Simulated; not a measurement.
`C[SiH](N)[SeH]` + SiH₄ → `C[SiH]([SiH3])[SeH]` + NH₃  (formal exchange of groups at the Si–N bond)

Program: an electronic-structure code. Geometries: PBE0-D4/def2-TZVP. ΔE: electronic, gas phase. CCSD(T)/CBS is the MP2 limit (def2-TZVPP, def2-QZVPP) plus CCSD(T) − MP2 in def2-TZVPP, frozen cores. This one scheme is used for every species. DFT in def2-TZVPP. For Se outer-core shells are correlated without core-valence functions, which leaves a few kJ/mol of doubt a bond. Scalar relativity is left out up to krypton. Each species was taken in one conformer, which may not be the lowest.

`C[SiH](N)[SeH]`:

```xyz
11

C     0.469   -0.315    1.396
Si   -0.100   -0.198   -0.371
N     0.687    1.141   -1.088
Se   -2.336    0.243   -0.589
H     0.242    0.606    1.938
H     1.547   -0.495    1.447
H    -0.035   -1.141    1.902
H     0.104   -1.515   -1.042
H     1.606    1.423   -0.790
H     0.488    1.427   -2.032
H    -2.672   -1.175   -0.770
```

SiH₄:

```xyz
5

Si    0.000    0.000    0.000
H     0.384   -1.143    0.866
H     0.490   -0.239   -1.381
H     0.605    1.248    0.530
H    -1.478    0.134   -0.016
```

`C[SiH]([SiH3])[SeH]`:

```xyz
12

C    -0.241    0.665   -1.750
Si    0.387    0.535    0.008
Si    0.114   -1.604    0.912
Se   -0.874    2.006    1.235
H    -0.136    1.686   -2.123
H     0.332    0.003   -2.404
H    -1.293    0.380   -1.810
H     1.823    0.932    0.066
H     0.979   -2.606    0.227
H    -1.305   -2.026    0.774
H     0.470   -1.585    2.357
H    -0.256    1.615    2.508
```

NH₃:

Z-matrix (Å, degrees):
```
N
H 1 1.013
H 1 1.013 2 107.1
H 1 1.013 2 107.1 3 -114.5
```

CCSD(T)/CBS gives +52.8 kJ/mol.

Problem. Another level gave +54.4 kJ/mol. Which?
A. PBE/def2-TZVPP
B. SCS-MP2/def2-TZVPP
C. ωB97X-V/def2-TZVPP
D. r2SCAN-D4/def2-TZVPP

Solution. C. ωB97X-V 54.4, SCS-MP2/def2-TZVPP 62.7, PBE 37.9, r2SCAN-D4 50.0 kJ/mol.

Largest T1 diagnostic among the species: 0.011.

The D4 term adds −3.9 kJ/mol with B3LYP and −2.4 kJ/mol with PBE0; it sums over pairs of atoms, weighted by their polarisabilities, and B3LYP, whose exchange is more repulsive, gets the larger term. In def2-TZVPP, CCSD(T) changes the Hartree–Fock value by −19.5 kJ/mol (the triples alone add −2.9 kJ/mol) and MP2 changes it by −13.6 kJ/mol. From PBE to PBE0 (25 % exact exchange), in def2-TZVPP and without D4, ΔE moves by +5.6 kJ/mol.

B3LYP here is the variant with VWN-RPA as its local correlation; programs differ in this.

CCSD(T)/CBS has its own doubt, a few kJ/mol and more with outer-core shells, so smaller differences from it don't rank the levels.

Wall-clock times of runs on species here (4 to 12 atoms): PBE0-D4/def2-TZVPP single point (4 runs), 0.45 to 4.9 s each on 2 to 4 threads; r2SCAN-D4/def2-TZVPP single point (4 runs), 1.2 to 6 s each on 2 to 4 threads; PBE0-D4/def2-TZVP vibrational analysis (2 runs), 7.5 to 9 s each on 2 threads; CCSD(T)/def2-QZVPP single point (2 runs), 10 to 12 s each on 2 threads; MP2/def2-QZVPP single point (2 runs), 23 to 36 s each on 4 threads; CCSD(T)/def2-TZVPP single point (4 runs), 1 s to 5.2 min each on 2 to 4 threads. They ran on various AMD EPYC and Arm Neoverse processors (where recorded). Some hosts were shared, so the times are rough. The program was a development build.
